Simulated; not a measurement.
The numbers below are computed, except where a source is named.
Task: These are the eigenvalues of the occupied orbitals of an atom or ion with whole-number occupations (eV). Code: a radial shooting solver on a logarithmic mesh with Libxc functionals. Model: scalar-relativistic Kohn-Sham, PBEsol, spin-polarised, spherical densities, finite nucleus; Fermi nuclear charge, rms radius of each element as measured or else 0.836 A^(1/3) + 0.57 fm.

| orbital | eigenvalue |
|---|---|
| 1s up | -93187.55 |
| 1s down | -93187.50 |
| 2s up | -16827.70 |
| 2s down | -16827.68 |
| 2p up | -14363.73 |
| 2p down | -14363.69 |
| 3s up | -4090.446 |
| 3s down | -4090.415 |
| 3p up | -3388.593 |
| 3p down | -3388.558 |
| 3d up | -2692.502 |
| 3d down | -2692.471 |
| 4s up | -957.3443 |
| 4s down | -957.2944 |
| 4p up | -727.2983 |
| 4p down | -727.2444 |
| 4d up | -467.2184 |
| 4d down | -467.1579 |
| 4f up | -181.6468 |
| 4f down | -181.5787 |
| 5s up | -180.2359 |
| 5s down | -180.0961 |
| 5p up | -114.6386 |
| 5p down | -114.4951 |
| 5d up | -41.7747 |
| 5d down | -41.3909 |
| 6s up | -25.7124 |
| 6s down | -23.8589 |
| 6p up | -13.8068 |

Which element is it, and in what charge state? The configuration may be excited. Open shells, if any, are filled with parallel spins first.

Result: Z = 84, polonium, charge +1: Po+ in [Hg] 6p3. The list shows which subshells hold electrons but not how many an open one holds; the 1s level, -3424.6 hartree, gives Z - s = 82.8 by -(Z - s)^2/2, which with screening and relativity narrows Z to a few neighbours, and the depths of the outer levels then fix element, charge and occupations together.

Time and hardware: the calculation behind this took 0.31 s of wall time on one thread (processor not recorded).
